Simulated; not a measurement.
Values are calculated unless marked as measured or tabulated.
Isoelectronic series with 9 electrons, all held in the configuration [He] 2s2 2p5, which need not be the ground one along the series. Level of theory: scalar-relativistic Kohn-Sham, PBE, spin-polarised, spherical densities, finite nucleus; open shells are filled with parallel spins first (spin-orbit coupling, left out, can overturn this in heavy ions); Fermi nuclear charge, rms radius of each element as measured or else 0.836 A^(1/3) + 0.57 fm (a radial shooting solver on a logarithmic mesh with Libxc functionals). Total energies (hartree) and mean radii <r> (bohr):

\begin{tabular}{lrrr}
ion & E (hartree) & 2p down & 2p up \\ \hline
F & -99.75930 & 1.127 & 1.089 \\
Cl8+ & -433.58303 & 0.3875 & 0.3855 \\
Mn16+ & -1012.18333 & 0.2374 & 0.2368 \\
As24+ & -1841.08781 & 0.1709 & 0.1705 \\
Nb32+ & -2928.66083 & 0.1331 & 0.1329 \\
In40+ & -4286.38729 & 0.1086 & 0.1085 \\
La48+ & -5929.5094 & 0.09145 & 0.09135 \\
Tb56+ & -7877.9755 & 0.07867 & 0.07860 \\
Ta64+ & -10157.7975 & 0.06877 & 0.06872 \\
Tl72+ & -12803.5047 & 0.06085 & 0.06080 \\
Ac80+ & -15860.9512 & 0.05434 & 0.05431 \\
Bk88+ & -19393.4571 & 0.04889 & 0.04886 \\
Db96+ & -23489.9207 & 0.04424 & 0.04422 \\
\end{tabular}

Timing: 13 timed runs behind this took 0.12 to 0.14 s of wall time each (median 0.12 s), on one thread (processor not recorded).
